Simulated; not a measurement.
A set of 12 reactions (ligand exchange), with CCSD(T)/CBS values in kJ/mol:

| reaction | ΔE |
| --- | --- |
| `[SiH3][SiH2][GeH3]` + `[OH][In]([Cl])[O][SiH3]` → `[SiH3][O][In]([Cl])[O][SiH3]` + `[SiH3][GeH3]` | -92.7 |
| `FB(F)B(F)F` + NH₃ → `NB(F)F` + `FBF` | -143.9 |
| `[F][In]([Cl])[N]([SiH3])[SiH3]` + H₂Se → `[F][In]([Cl])[SeH]` + `[SiH3]N[SiH3]` | -81.9 |
| `C[SiH2]B(O)Cl` + `BS` → `BSB(O)Cl` + `C[SiH3]` | -59.8 |
| `FCN[SiH2]F` + `O[SiH2]O` → `O[SiH2]O[SiH2]F` + `NCF` | -64.8 |
| `[AlH2][SiH2]P` + `C=C=N` → `C=C=[N][AlH2]` + `[SiH3]P` | -116.8 |
| `C[CH2][SnH3]` + `[AlH2][SH]` → `[AlH2][S][SnH3]` + `CC` | -94.6 |
| `NB(N)S` + HBr → `NB(N)Br` + H₂S | -31.0 |
| `O=CSB[SiH3]` + `BN[SiH2]F` → `BN([SiH3])[SiH2]F` + `BSC=O` | -57.4 |
| `C[SiH2][SnH2][F]` + `OC(F)(F)F` → `[F][SnH2][O]C(F)(F)F` + `C[SiH3]` | -14.7 |
| `[InH2][C]1=NC1` + `C[S][AlH][OH]` → `C[S][AlH][O][InH2]` + `C1=NC1` | -46.0 |
| `O[SiH2]S[SiH](Cl)Cl` + `O[SiH2]O` → `O[SiH2]O[SiH](Cl)Cl` + `O[SiH2]S` | -56.9 |

Computed with an electronic-structure code on PBE0-D4/def2-TZVP structures; ΔE is electronic, products minus reactants. CBS: MP2 limit from def2 TZ/QZ plus the TZ coupled-cluster correction, frozen cores. This one scheme is used for every species. DFT in def2-TZVPP. B3LYP here is the variant with VWN-RPA as its local correlation; programs differ in this. def2 core potentials past Kr. For Br, Ge, In, Se, Sn outer-core shells are correlated without core-valence functions, which leaves a few kJ/mol of doubt a bond. Scalar relativity is left out up to krypton. Each species was taken in one conformer, which may not be the lowest.

Question: Give the mean, mean absolute and largest difference (level minus CCSD(T)/CBS, kJ/mol) for: PBE-D4, PBE0-D4, ωB97X-V, PBE, PBE0, B3LYP, SCS-MP2/def2-TZVPP, CCSD/def2-TZVPP, CCSD(T)/def2-TZVPP, MP2/def2-QZVPP, SCS-MP2/def2-QZVPP, HF/CBS(def2), MP2/CBS(def2), CCSD/CBS(def2). (Estimate.)

Answer: the program gave:
| level | mean | mean absolute | largest |
| --- | --- | --- | --- |
| PBE-D4 | 10.2 | 12.3 | 29.4 |
| PBE0-D4 | 6.1 | 9.1 | 19.0 |
| ωB97X-V | 0.3 | 2.2 | -6.8 |
| PBE | 9.4 | 12.6 | 28.6 |
| PBE0 | 5.4 | 9.3 | -20.8 |
| B3LYP | -2.5 | 5.3 | -22.5 |
| SCS-MP2/def2-TZVPP | -4.8 | 5.7 | -14.0 |
| CCSD/def2-TZVPP | -1.3 | 3.2 | -9.9 |
| CCSD(T)/def2-TZVPP | 0.6 | 1.8 | 5.7 |
| MP2/def2-QZVPP | -3.5 | 4.7 | -14.7 |
| SCS-MP2/def2-QZVPP | -5.4 | 5.4 | -13.9 |
| HF/CBS(def2) | -16.6 | 16.6 | -36.0 |
| MP2/CBS(def2) | -3.4 | 4.8 | -14.1 |
| CCSD/CBS(def2) | -1.9 | 2.0 | -5.5 |

The largest T1 diagnostic in the set is 0.018, for `BSC=O` (customary mark 0.02).

CCSD(T)/CBS is a level of theory with its own doubt, and the functionals carry their triple-zeta basis error, so these figures describe this set and don't rank the functionals.

Wall-clock times of runs on species here (2 to 12 atoms): PBE-D4/def2-TZVPP single point (46 runs), 0.2 to 17 s each on 2 to 4 threads, plus one NVIDIA H100 GPU for 3 of the runs; wB97X-V/def2-TZVPP single point (46 runs), 0.45 to 36 s each on 2 to 4 threads, plus one NVIDIA H100 GPU for 3 of the runs; PBE0-D4/def2-TZVP relaxation (46 runs), 0.6 s to 3.7 min each on 2 to 4 threads, plus one NVIDIA H100 GPU for 5 of the runs; PBE0-D4/def2-TZVP vibrational analysis (37 runs), 2.9 s to 4.5 min each on 2 to 4 threads, plus one NVIDIA H100 GPU for one of the runs. They ran on various AMD EPYC, Arm Neoverse and Intel Xeon processors (where recorded). Some hosts and some GPUs were shared, so the times are rough. The program was a development build.
